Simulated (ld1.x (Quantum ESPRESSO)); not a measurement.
Building the PAW potential for protactinium (Pa) (PBE, fully relativistic).

protactinium, PAW, made with ld1.x (Quantum ESPRESSO) 7.5 (PBE, fully relativistic). Core [Rn], reference 5f2 6d1 7s1 7p0 (charge +1). Waves: 7s (bound): rcut 2.35, rcutus 3.10 bohr; 7s channel at -0.15 Ry: rcut 2.35, rcutus 3.10 bohr; 7p (bound, empty): rcut 3.90, rcutus 4.65 bohr; 7p channel at 0.35 Ry: rcut 3.90, rcutus 4.65 bohr; 6d (bound): rcut 2.50, rcutus 3.30 bohr; 6d channel at 0.85 Ry: rcut 2.50, rcutus 3.30 bohr; 5f (bound): rcut 1.70, rcutus 2.00 bohr; 5f channel at -0.15 Ry: rcut 1.70, rcutus 2.00 bohr. Local part: all-electron potential smoothed inside 2.00 bohr (lloc = -2). Core correction: Bessel-smoothed model core, default radius (core density twice the valence density). Augmentation charge: BG, radius 1.65 bohr.

Open shells are filled in proportion to 2j + 1 (rel_dist='average').

Problem. Is a potential produced?

Solution. No. ld1.x (Quantum ESPRESSO) 7.5 stopped with "new_paw_hamiltonian: negative rho": the spherical valence density built from the smooth waves and the augmentation charge turned negative at some radius.

Time and hardware: the calculation behind this lasted 0.42 s of wall time on one thread (processor not recorded).
